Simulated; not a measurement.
`C=CB(C)Cl` + `CC(=O)O` → `CB(Cl)OC(C)=O` + `C=C`  (ligand exchange at a B–C bond)

Computed with an electronic-structure code on PBE0-D4/def2-TZVP structures; ΔE is electronic, products minus reactants. CCSD(T)/CBS is the MP2 limit (def2-TZVPP, def2-QZVPP) plus CCSD(T) − MP2 in def2-TZVPP, frozen cores. This one scheme is used for every species. One conformer a species, not always the lowest.

```tsv
species	HF/def2-TZVPP energy (Eh)
`C=CB(C)Cl`	-601.38486
`CC(=O)O`	-227.91326
`CB(Cl)OC(C)=O`	-751.26429
`C=C`	-78.06647
```

(1) Work out ΔE.

Largest T1 diagnostic among the species: 0.015.

Answers

(1) ΔE = (-751.26429) + (-78.06647) − (-601.38486) − (-227.91326) = -0.03264 Eh = -85.7 kJ/mol. CCSD(T)/CBS gives -77.3 kJ/mol.

In def2-TZVPP, CCSD(T) changes the Hartree–Fock value by +6.6 kJ/mol (the triples alone add +1.1 kJ/mol) and MP2 changes it by +10.3 kJ/mol.

Wall-clock times of runs on species here: PBE0-D4/def2-TZVP vibrational analysis (3 runs), 12 s to 2 min each. They ran on 2 to 4 threads of AMD EPYC 7R13 or Arm Neoverse V2 (where recorded). Some shared hosts; development build.
